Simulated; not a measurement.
The numbers below are computed, except where a source is named.
Ionisation ladder of nickel, from Ni to Ni10+. Each ion is in the ground configuration listed by NIST, and IE = E(next ion) - E(this ion). Level of theory: Dirac Kohn-Sham, LDA (Slater exchange, Perdew-Wang correlation), spin-unpolarised, spherical densities, point nucleus; open shells fill j = l - 1/2 first (a radial shooting solver on a logarithmic mesh with Libxc functionals).

| species | configuration | E (hartree) | IE, Delta-SCF (eV) | -e(HOMO) (eV) | HOMO | <r> HOMO (bohr) | IE, NIST (eV) | kind | error (eV) |
|---|---|---|---|---|---|---|---|---|---|
| Ni | [Ar] 3d8 4s2 | -1518.10880 | 6.651 | 5.858 | 4s1/2 | 2.78 | 7.640 | exp. | -0.989 |
| Ni+ | [Ar] 3d9 | -1517.86438 | 20.592 | 13.202 | 3d5/2 | 1.08 | 18.169 | exp. | +2.423 |
| Ni2+ | [Ar] 3d8 | -1517.10765 | 37.673 | 28.590 | 3d5/2 | 0.971 | 35.19 | exp. | +2.486 |
| Ni3+ | [Ar] 3d7 | -1515.72319 | 57.720 | 47.246 | 3d5/2 | 0.897 | 54.9 | semi-emp. | +2.800 |
| Ni4+ | [Ar] 3d6 | -1513.60201 | 80.292 | 68.613 | 3d5/2 | 0.841 | 76.1 | semi-emp. | +4.232 |
| Ni5+ | [Ar] 3d5 | -1510.65134 | 105.11 | 92.344 | 3d5/2 | 0.795 | 108 | semi-emp. | -2.9 |
| Ni6+ | [Ar] 3d4 | -1506.78870 | 132.37 | 118.57 | 3d3/2 | 0.755 | 132 | theory | +0.4 |
| Ni7+ | [Ar] 3d3 | -1501.92418 | 161.23 | 146.49 | 3d3/2 | 0.722 | 162 | theory | -0.8 |
| Ni8+ | [Ar] 3d2 | -1495.99901 | 191.92 | 176.28 | 3d3/2 | 0.693 | 193.2 | semi-emp. | -1.3 |
| Ni9+ | [Ar] 3d1 | -1488.94604 | 224.36 | 207.85 | 3d3/2 | 0.668 | 224.7 | semi-emp. | -0.3 |
| Ni10+ | [Ar] | -1480.70102 | 319.91 | 303.53 | 3p3/2 | 0.675 | 320 | semi-emp. | +0.4 |

Reference values: NIST Atomic Spectra Database (exp. = measured, semi-emp. = semi-empirical, theory = theoretical value adopted there). Errors are taken from the NIST values before rounding. The ionisation energy per charge of the ion left behind rises most, in proportion, at Ni+ ([Ar] 3d9), from 6.651 to 10.296 eV. Against the entries that are not theoretical the mean signed error is +1.6 % and the largest +13.3 %. Spin polarisation and multiplet splitting are left out, so open shells lie too high by an amount that depends on their filling.

Beside tabulated values, note that spin-unpolarised runs miss the spin-polarisation part of the exchange energy of open shells.

Time and hardware: 12 timed runs behind this took 0.06 to 3.6 s of wall time each (median 0.08 s), on one thread (processor not recorded).
